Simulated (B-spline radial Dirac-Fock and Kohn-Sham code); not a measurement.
Og 7p3/2: cross section and angular parameters

System: the Og atom, 1s2 2s2 2p6 3s2 3p6 3d10 4s2 4p6 4d10 4f14 5s2 5p6 5d10 5f14 6s2 6p6 6d10 7s2 7p6 (predicted ground configuration); threshold 7.63 eV (orbital energy of the model). The computed values come from a B-spline atomic structure program: Dirac-Hartree-Slater photoionisation with a Latter tail; cross sections with all multipoles, angular parameters from the dipole term and its interference with E2.

Input file task.json (cfg lists n, l and occupation; rrms is the nuclear radius in fm):

```json
{"items": [{
  "Z": 118,
  "q": 0,
  "cfg": [[1, 0, 2], [2, 0, 2], [2, 1, 6], [3, 0, 2], [3, 1, 6], [3, 2, 10], [4, 0, 2], [4, 1, 6], [4, 2, 10], [4, 3, 14], [5, 0, 2], [5, 1, 6], [5, 2, 10], [5, 3, 14], [6, 0, 2], [6, 1, 6], [6, 2, 10], [7, 0, 2], [7, 1, 6]],
  "A": 295,
  "rrms": 6.1352,
  "do": "xps",
  "hv": [57.5, 59.7, 60, 86.1, 100, 130.0, 144.0, 176.0, 194.0, 216.0, 218.0, 293.0, 400, 482.0, 532.0, 751.0, 1150.0, 1486.9, 2020.0, 2560.0, 2690.0, 2984.4, 5830.0, 6000, 7460.0, 8500.0, 9251.7, 11300.0, 12000, 13500.0]
}]}
```

Run with: `python xray2_run.py task.json out`

For linearly polarised light dσ/dΩ = σ/(4π) [1 + β P₂(cos θ) + (δ + γ cos²θ) sin θ cos φ], with θ from the polarisation vector and φ the angle between the beam and the projection of the electron momentum on the plane normal to the polarisation.

```csv
hν (eV),σ (kb),β,γ,δ
57.5,340,1.757,0.232,-0.008
59.7,308,1.717,0.244,-0.009
60,304,1.711,0.245,-0.009
86.1,121,1.128,0.316,-0.021
100,85.3,0.811,0.308,-0.023
130,49.7,0.242,0.233,-0.017
144,41.3,0.040,0.189,-0.011
176,29.4,-0.282,0.094,0.003
194,25.3,-0.396,0.048,0.012
216,21.5,-0.486,0.002,0.021
218,21.2,-0.492,-0.002,0.022
293,14.2,-0.559,-0.078,0.047
400,9.50,-0.431,-0.070,0.064
482,7.49,-0.302,-0.026,0.068
532,6.59,-0.225,0.006,0.068
751,4.19,0.057,0.143,0.061
1150,2.33,0.397,0.308,0.039
1486.9,1.61,0.587,0.379,0.022
2020,?,?,?,?
2560,0.693,0.935,0.384,-0.010
2690,0.639,0.963,0.374,-0.013
2984.4,0.539,1.020,0.348,-0.016
5830,0.165,1.335,0.090,-0.017
6000,0.156,1.347,0.079,-0.016
7460,0.103,1.430,0.013,-0.005
8500,0.0801,1.476,-0.008,0.003
9251.7,0.0677,1.504,-0.011,0.009
11300,0.0450,1.565,0.020,0.024
12000,0.0396,1.582,0.042,0.029
13500,0.0308,1.613,0.104,0.039
```

Question: Give the values at 2020 eV.

Answer: σ = 1.01 kb, β = 0.792, γ = 0.408, δ = 0.002.
